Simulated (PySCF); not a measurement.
CBrF3, charge -1, doublet, at the geometry of the source list (a state made from the parent by changing its charge; the spin is typed, not shown lowest) (in this run its highest filled SCF level lies above zero, so its values depend strongly on the basis, on diffuse functions most of all). Base run: TPSS/STO-3G (PySCF).

The PySCF input:
```python
from pyscf import gto, scf, dft

mol = gto.M(
    atom='''
F    -0.586600   -0.604900   -1.070200
C    -0.112600    0.004600   -0.000800
F    -0.600500   -0.584900    1.073500
F    -0.516800    1.260100   -0.015100
Br    1.816600   -0.075000    0.012500
''',
    basis='sto-3g',
    charge=-1,
    spin=1,
    verbose=4,
)

mf = dft.UKS(mol)
mf.xc = 'tpss'
mf.kernel()
mf.analyze()
```

Each row names what was changed in the base input (with any setting that the change needs).

| change | ΔE vs base (mEh) | fitting functions |
|---|---|---|
| base | 0.000 | - |
| auxbasis = autoaux | -0.623 | 512 |
| auxbasis = cc-pvdz-jkfit | -2.994 | 451 |
| auxbasis = def2-universal-jkfit | -3.378 | 572 |
| auxbasis = default (with mf = mf.density_fit()) | -3.378 | 572 |
| auxbasis = even-tempered beta=3.0 | -137.9 | 262 |
| auxbasis = even-tempered beta=2.0 | -1.013 | 385 |
| auxbasis = def2-tzvp-ri | -9236.3 | 463 |
| auxbasis = def2-svp-ri | -9256.8 | 319 |
| auxbasis = cc-pvtz-jkfit | -2.915 | 523 |

A fitting set is made for a task (jfit for Coulomb, jkfit for Coulomb and exchange, ri for correlation) and for a family of orbital bases.

Open shells are given as the SCF converged; they aren't shown to be the lowest states, and a large step between rows can be another state.
